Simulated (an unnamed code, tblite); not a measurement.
Forces on InH2(nPr) (C3H9In) at its PBE-D4/def2-SVP geometry. Total charge 0; singlet.

In the def2 sets In takes a core potential; there is no spin–orbit coupling. The xTB rows come from tblite. Another isomer (singlet) lies 0.55 eV lower at PBE0-D4/def2-TZVP; other spin states weren't run for this one.

GFN1-xTB (tblite), largest force 0.63 eV/Å:

```xyz
13
positions Å, forces eV/Å
C    -0.121    0.629   -0.485    0.022    0.437   -0.081
C     0.174   -0.479    0.540    0.000   -0.578    0.165
C     0.817    0.052    1.827    0.249    0.344    0.462
In   -1.053   -0.134   -2.327   -0.248   -0.229   -0.470
H    -0.071   -0.580   -3.713   -0.110    0.040    0.116
H    -2.792   -0.356   -2.418    0.166    0.015   -0.015
H    -0.805    1.387   -0.047    0.422   -0.260    0.074
H     0.815    1.156   -0.766   -0.274   -0.164    0.386
H     0.845   -1.247    0.093   -0.215    0.416    0.202
H    -0.764   -1.019    0.802    0.382    0.330   -0.058
H     0.155    0.790    2.328    0.287   -0.409   -0.329
H     1.023   -0.763    2.552   -0.162    0.355   -0.478
H     1.778    0.564    1.611   -0.519   -0.297    0.027
```

GFN2-xTB (tblite), largest force 0.74 eV/Å:

```
C 0.280 0.462 0.501
C -0.041 -0.472 0.042
C 0.208 0.345 0.377
In -0.037 -0.107 -0.047
H -0.192 -0.020 -0.044
H 0.087 -0.046 -0.174
H 0.301 -0.335 -0.076
H -0.325 -0.246 0.188
H -0.199 0.422 0.131
H 0.321 0.349 -0.099
H 0.340 -0.456 -0.338
H -0.172 0.434 -0.525
H -0.570 -0.330 0.063
```

PBE-D4/def2-TZVP (unnamed code), largest force 0.30 eV/Å:

```
C 0.028 0.249 -0.018
C -0.058 -0.265 -0.044
C 0.105 0.112 0.200
In 0.018 -0.001 0.037
H -0.055 0.027 0.080
H 0.099 0.012 0.008
H 0.181 -0.209 -0.101
H -0.240 -0.150 0.085
H -0.159 0.208 0.111
H 0.232 0.153 -0.062
H 0.162 -0.196 -0.143
H -0.059 0.198 -0.194
H -0.254 -0.138 0.040
```

Wall-clock times with 13 atoms in the input: PBE-D4/def2-TZVP single point in the unnamed code, 2.8 s on 2 threads, on Intel Xeon Platinum 8488C. The hosts were shared, so the times are rough. The unnamed code was a development build.
